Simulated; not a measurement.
O5+, 3 electrons, occupied as [He] 2s1 (the NIST ground configuration). All-electron calculation, scalar-relativistic Kohn-Sham, LB94 model potential, spin-polarised, spherical densities, finite nucleus; open shells are filled with parallel spins first; Fermi nuclear charge, rms radius 2.6991 fm. Program: a radial shooting solver on a logarithmic mesh with Libxc functionals.

Radial electron density D(r) = 4 pi r^2 rho(r):

```
   r/bohr * D(r) (the largest magnitude, 8.44, reaches the edge; | marks zero)
 0.006908 |*
 0.008437 | *
  0.01022 | *
  0.01249 |  *
  0.01513 |    *
  0.01848 |      *
  0.02239 |        *
  0.02735 |           *
  0.03314 |                *
  0.04047 |                     *
  0.04904 |                           *
   0.0599 |                                  *
  0.07258 |                                         *
  0.08864 |                                                *
   0.1074 |                                                     *
   0.1312 |                                                      *
    0.159 |                                                   *
   0.1942 |                                            *
   0.2352 |                                  *
   0.2873 |                       *
   0.3482 |              *
   0.4252 |        *
   0.5152 |       *
   0.6293 |       *
   0.7625 |       *
   0.9314 |      *
    1.128 |    *
    1.378 | *
     1.67 |*
     2.04 *
    2.472 *
    3.019 *
```

D(r) has 2 maxima, at r = 0.127, 0.733 bohr, and minima at 0.532 bohr, inside which lie 2.10 electrons.

Timing: the calculation behind this took 0.79 s on one thread (processor not recorded).
